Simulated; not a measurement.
A set of 12 reactions (redistribution), with CCSD(T)/CBS values in kJ/mol:

| reaction | ΔE |
| --- | --- |
| `[LiH]` + `OCBCl` → `[Li][OH]` + `CBCl` | -254.5 |
| `[OH][GeH2][NH][SiH](O)Cl` + `O[SiH2]C[SiH](O)O` → `O[SiH2][CH2][GeH2][OH]` + `O[SiH](O)N[SiH](O)Cl` | -45.1 |
| `CO[Si](C)(N)Cl` + `[SiH3][SiH2]N[SiH2]Cl` → `CO[Si](N)([SiH3])Cl` + `C[SiH2]N[SiH2]Cl` | 7.3 |
| `[AlH2][SiH2][SiH2][SiH3]` + `B[S][GeH3]` → `BS[SiH2][SiH2][SiH3]` + `[AlH2][GeH3]` | -17.7 |
| `C[Si](C)(C)N` + `[OH][GeH2][O][SiH](O)O` → `C[Si](C)(N)O` + `C[SiH](O)[O][GeH2][OH]` | 2.8 |
| `CC[Si](N)(N)Cl` + `[SiH3][GeH2][SiH3]` → `N[Si](N)([SiH3])Cl` + `C[CH2][GeH2][SiH3]` | 48.4 |
| `N[SiH](Cl)O[SiH3]` + `[F][Sn][O][SiH3]` → `[SiH3]O[SiH](Cl)O[SiH3]` + `[NH2][Sn][F]` | -16.1 |
| `C[SiH2]O` + `C=C[SiH2][SnH3]` → `C[SiH2][SnH3]` + `C=C[SiH2]O` | 2.0 |
| `[Cl][SnH]([Cl])[SeH]` + `C[S][SnH3]` → `C[S][SnH]([Cl])[Cl]` + `[SeH][SnH3]` | -10.6 |
| `[SiH3][O][GaH2]` + `F[CH]([SiH3])[SnH3]` → `F[CH]([SiH3])[GaH2]` + `[SiH3][O][SnH3]` | 37.5 |
| `[F][Zn][CH2]BCl` + `C[CH](C)[SnH3]` → `C[CH](C)[Zn][F]` + `ClB[CH2][SnH3]` | 17.7 |
| `[CH3][In]([CH3])[OH]` + `F[SiH](F)Br` → `[CH3][In]([OH])[F]` + `C[SiH](F)Br` | 53.4 |

Isolated molecules relaxed with PBE0-D4/def2-TZVP; ΔE leaves out vibrations. CCSD(T)/CBS adds triple-zeta CCSD(T) − MP2 to the extrapolated MP2 energy (def2 sets, frozen cores). This one scheme is used for every species. Functionals use def2-TZVPP. B3LYP here is the variant with VWN-RPA as its local correlation; programs differ in this. Elements past krypton have def2 core potentials. For Br, Ga, Ge, In, Li, Se, Sn outer-core shells are correlated without core-valence functions, which leaves a few kJ/mol of doubt a bond. Scalar relativity is left out up to krypton. Each species was taken in one conformer, which may not be the lowest. Close contacts that the SMILES don't draw, and that count in the energies: H···Al 2.01 Å in `[AlH2][SiH2][SiH2][SiH3]`.

Q: Give the mean, mean absolute and largest difference (level minus CCSD(T)/CBS, kJ/mol) for: r2SCAN-D4, PBE0-D4, B3LYP-D4, ωB97M-V, B2PLYP, PBE, PBE0, HF/def2-TZVPP, MP2/def2-TZVPP, SCS-MP2/def2-TZVPP, CCSD(T)/def2-TZVPP, HF/def2-QZVPP, SCS-MP2/def2-QZVPP, CCSD/CBS(def2). (An estimate is asked.)

A: Computed: 
```json
{"level": "r2SCAN-D4", "mean": "0.9", "mean absolute": "3.2", "largest": "9.4"}
{"level": "PBE0-D4", "mean": "1.6", "mean absolute": "3.5", "largest": "15.3"}
{"level": "B3LYP-D4", "mean": "-0.5", "mean absolute": "2.2", "largest": "6.5"}
{"level": "ωB97M-V", "mean": "1.6", "mean absolute": "3.1", "largest": "14.5"}
{"level": "B2PLYP", "mean": "-0.3", "mean absolute": "1.6", "largest": "4.3"}
{"level": "PBE", "mean": "0.6", "mean absolute": "5.6", "largest": "11.8"}
{"level": "PBE0", "mean": "1.5", "mean absolute": "3.5", "largest": "12.6"}
{"level": "HF/def2-TZVPP", "mean": "0.5", "mean absolute": "4.7", "largest": "19.2"}
{"level": "MP2/def2-TZVPP", "mean": "1.3", "mean absolute": "2.6", "largest": "9.4"}
{"level": "SCS-MP2/def2-TZVPP", "mean": "1.0", "mean absolute": "1.7", "largest": "7.3"}
{"level": "CCSD(T)/def2-TZVPP", "mean": "2.3", "mean absolute": "2.9", "largest": "10.2"}
{"level": "HF/def2-QZVPP", "mean": "0.4", "mean absolute": "4.7", "largest": "17.8"}
{"level": "SCS-MP2/def2-QZVPP", "mean": "-0.3", "mean absolute": "1.7", "largest": "-6.4"}
{"level": "CCSD/CBS(def2)", "mean": "-0.3", "mean absolute": "0.9", "largest": "-3.3"}
```

The largest T1 diagnostic in the set is 0.017, for `[NH2][Sn][F]` (customary mark 0.02).

CCSD(T)/CBS is a level of theory with its own doubt, and the functionals carry their triple-zeta basis error, so these figures describe this set and don't rank the functionals.

Wall times of runs on species here (2 to 16 atoms): PBE0-D4/def2-TZVPP single point (48 runs), 0.2 to 8 s each on 2 to 8 threads, plus one NVIDIA H100 GPU for 13 of the runs; B3LYP-D4/def2-TZVPP single point (48 runs), 0.3 to 15 s each on 2 to 8 threads, plus one NVIDIA H100 GPU for 13 of the runs; wB97M-V/def2-TZVPP single point (48 runs), 0.61 to 27 s each on 2 to 8 threads, plus one NVIDIA H100 GPU for 13 of the runs; B97M-V/def2-TZVPP single point (33 runs), 0.41 to 27 s each on 2 to 8 threads, plus one NVIDIA H100 GPU for one of the runs; PBE0-D4/def2-TZVP relaxation (48 runs), 0.46 s to 2.8 min each on 2 to 8 threads, plus one NVIDIA H100 GPU for 13 of the runs; PBE0-D4/def2-TZVP vibrational analysis (31 runs), 1.3 s to 6.5 min each on 2 to 8 threads, plus one NVIDIA H100 GPU for one of the runs. They ran on various AMD EPYC, Arm Neoverse and Intel Xeon processors (where recorded). Some hosts and some GPUs were shared with other jobs. The program was a development build.
